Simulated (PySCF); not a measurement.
C2H8N2Si (SMILES C=C[SiH](N)N), singlet, geometry from GFN2-xTB; M062X/6-31G, IEF-PCM(tetrahydrofuran) run with PySCF.

PySCF was given this input:
```python
from pyscf import gto, scf, dft, solvent

mol = gto.Mole()
mol.atom = '''
    Si    0.379153    0.335378   -0.364803
    N     1.214042   -0.906150   -1.222835
    N     1.165037    0.751413    1.124389
    C    -1.386804   -0.314503   -0.188292
    C    -2.130224   -0.193694    0.899329
    H     0.444323    1.556233   -1.169871
    H     1.022486   -1.871375   -1.010669
    H     2.197026   -0.782052   -1.398579
    H     1.321039    0.025944    1.807286
    H     0.875812    1.593620    1.594478
    H    -1.821284   -0.809430   -1.048106
    H    -3.141730   -0.567743    0.967140
    H    -1.757202    0.291849    1.788462
'''
mol.basis = '6-31g'
mol.charge = 0
mol.spin = 0
mol.verbose = 4
mol.build()

mf = dft.RKS(mol)
mf.xc = 'm062x'
mf = mf.PCM()
mf.with_solvent.method = 'IEF-PCM'
mf.with_solvent.eps = 7.4257
mf.kernel()
mf.analyze()
```

**Question.** Write the output that PySCF gives for this input, abridged.

**Answer.** 
```
PySCF version 2.14.0

[INPUT] verbose = 4
[INPUT] num. atoms = 13
[INPUT] num. electrons = 48
[INPUT] charge = 0
[INPUT] spin (= nelec alpha-beta = 2S) = 0
[INPUT] symmetry False subgroup None
[INPUT] Mole.unit = angstrom
[INPUT] Symbol           X                Y                Z      unit          X                Y                Z       unit  Magmom
[...]
nuclear repulsion = 228.862712523824
number of shells = 43
number of NR pGTOs = 166
number of NR cGTOs = 65
basis = 6-31g
ecp = {}

******** <class 'pyscf.solvent._attach_solvent.PCMRKS'> ********
method = PCMRKS
initial guess = minao
damping factor = 0
level_shift factor = 0
DIIS = <class 'pyscf.scf.diis.CDIIS'>
diis_start_cycle = 1
diis_space = 8
diis_damp = 0
SCF conv_tol = 1e-09
SCF conv_tol_grad = None
SCF max_cycles = 50
direct_scf = True
direct_scf_tol = 1e-13
XC library pyscf.dft.libxc version 7.1.2
    S. Lehtola, C. Steigemann, M. J. T. Oliveira, and M. A. L. Marques,  SoftwareX 7, 1–5 (2018)
XC functionals = m062x
    Y. Zhao and D. G. Truhlar,  Theor. Chem. Acc. 120, 215 (2008)
    Y. Zhao and D. G. Truhlar,  Theor. Chem. Acc. 120, 215 (2008)
radial grids:
    Treutler-Ahlrichs [JCP 102, 346 (1995); DOI:10.1063/1.469408] (M4) radial grids

becke partition: Becke, JCP 88, 2547 (1988); DOI:10.1063/1.454033
pruning grids: <function nwchem_prune>
grids dens level: 3
symmetrized grids: False
atomic radii adjust function: <function treutler_atomic_radii_adjust>
small_rho_cutoff = 0
******** <class 'pyscf.solvent.pcm.PCM'> (In testing) ********

WARN: PCM is an experimental feature. It is still in testing.
Features and APIs may be changed in the future.

lebedev_order = 29 (302 grids per sphere)
eps = 7.4257
frozen = False
Set gradient conv threshold to 3.16228e-05
Initial guess from minao.
tot grids = 153688
PCM E_diel = -0.000325744069049919
Solvent Energy = -0.000325744069049919
init E= -480.382206749583
[...]
PCM E_diel = -0.0135854384215589
Solvent Energy = -0.0135854384215589
cycle= 1 E= -479.783890759286  delta_E= 0.598  |g|= 0.446  |ddm|= 3.19
[...]
PCM E_diel = -0.0099068324482165
Solvent Energy = -0.0099068324482165
cycle= 2 E= -479.79518352827  delta_E= -0.0113  |g|= 0.417  |ddm|= 0.741
[...]
PCM E_diel = -0.0113795018890684
Solvent Energy = -0.0113795018890684
cycle= 3 E= -479.833015019479  delta_E= -0.0378  |g|= 0.0369  |ddm|= 0.349
[...]
PCM E_diel = -0.0113412011927874
Solvent Energy = -0.0113412011927874
cycle= 4 E= -479.833307065577  delta_E= -0.000292  |g|= 0.0165  |ddm|= 0.0539
[...]
PCM E_diel = -0.011371141678657
Solvent Energy = -0.011371141678657
cycle= 5 E= -479.833384394396  delta_E= -7.73e-05  |g|= 0.00118  |ddm|= 0.0176
[...]
PCM E_diel = -0.011389889988487
Solvent Energy = -0.011389889988487
cycle= 6 E= -479.833385190557  delta_E= -7.96e-07  |g|= 0.000714  |ddm|= 0.00456
[...]
PCM E_diel = -0.0113894299276779
Solvent Energy = -0.0113894299276779
cycle= 7 E= -479.833385335165  delta_E= -1.45e-07  |g|= 0.000221  |ddm|= 0.000948
[...]
PCM E_diel = -0.0113910198600488
Solvent Energy = -0.0113910198600488
cycle= 8 E= -479.833385353329  delta_E= -1.82e-08  |g|= 3.28e-05  |ddm|= 0.000507
[...]
PCM E_diel = -0.0113915512906116
Solvent Energy = -0.0113915512906116
cycle= 9 E= -479.833385354188  delta_E= -8.59e-10  |g|= 5.69e-06  |ddm|= 0.000156
[...]
PCM E_diel = -0.0113915373422563
Solvent Energy = -0.0113915373422563
Extra cycle  E= -479.833385354202  delta_E= -1.38e-11  |g|= 3.81e-06  |ddm|= 1.8e-05
converged SCF energy = -479.833385354202
**** SCF Summaries ****
Total Energy =                        -479.833385354201596
Nuclear Repulsion Energy =             228.862712523823717
One-electron Energy =                -1112.183283700077482
Two-electron Energy =                  403.498577359394460
Two-electron Coulomb Energy =          452.063250250562078
DFT Exchange-Correlation Energy =      -48.564672891167596
HOMO-LUMO gap [eV] =                     9.351008407943638
**** MO energy ****
[...]
 ** Mulliken pop on meta-lowdin orthogonal AOs  **
 ** Mulliken pop  **
 ** Mulliken atomic charges  **
charge of    0Si =      0.86718
charge of    1N =     -0.72235
charge of    2N =     -0.73339
charge of    3C =     -0.35905
charge of    4C =     -0.21846
charge of    5H =     -0.11289
charge of    6H =      0.23209
charge of    7H =      0.23258
charge of    8H =      0.22918
charge of    9H =      0.23389
charge of   10H =      0.12228
charge of   11H =      0.12023
charge of   12H =      0.10872
Dipole moment(X, Y, Z, Debye): -0.41583, -1.16176,  2.35390
```
